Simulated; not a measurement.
Reactions of H₄O₃SeZr (`[OH][Zr]([OH])([OH])[SeH]`).

Calculated with an electronic-structure code (gas phase, PBE0-D4/def2-TZVP geometries, no zero-point term in ΔE). CBS: MP2 limit from def2 TZ/QZ plus the TZ coupled-cluster correction, frozen cores. Functionals use def2-TZVPP. Elements past krypton have def2 core potentials. For Ge, I, Se, Ti, Zr outer-core shells are correlated without core-valence functions, which leaves a few kJ/mol of doubt a bond. Scalar relativity is left out up to krypton. Each species was taken in one conformer, which may not be the lowest.

| reaction | r2SCAN-D4 (kcal/mol) | B97M-V (kcal/mol) |
| --- | --- | --- |
| `[OH][Zr]([OH])([OH])[SeH]` + CH₃NH₂ → `C[NH][Zr]([OH])([OH])[OH]` + H₂Se | 12.3 | 11.8 |
| `[OH][Zr]([OH])([OH])[SeH]` + `C#[C][Ge]([Cl])([Cl])[Cl]` → `C#[C][Zr]([OH])([OH])[OH]` + `[Cl][Ge]([Cl])([Cl])[SeH]` | 5.5 | 4.9 |
| `[OH][Zr]([OH])([OH])[SeH]` + `[OH][Ti]([OH])([OH])[I]` → `[OH][Ti]([OH])([OH])[SeH]` + `[OH][Zr]([OH])([OH])[I]` | -2.1 | -2.1 |
| `[OH][Zr]([OH])([OH])[SeH]` + `FC1=CN1` → `[OH][Zr]([OH])([F])[SeH]` + `OC1=CN1` | -21.9 | -21.7 |

(1) Give the CCSD(T)/CBS values in the same order. (Best estimate.)

Largest T1 diagnostic: 0.023, for `[OH][Ti]([OH])([OH])[SeH]`.

Answers

(1) The program gave: 12.4, 6.4, -2.1, -20.2 kcal/mol.

Wall times of runs on species here: PBE0-D4/def2-TZVP vibrational analysis (13 runs), 4.5 s to 3 min each. They ran on 2 to 8 threads of various AMD EPYC and Arm Neoverse processors (where recorded), plus one NVIDIA H100 GPU for 2 of the runs. Some shared hosts and GPUs; development build.
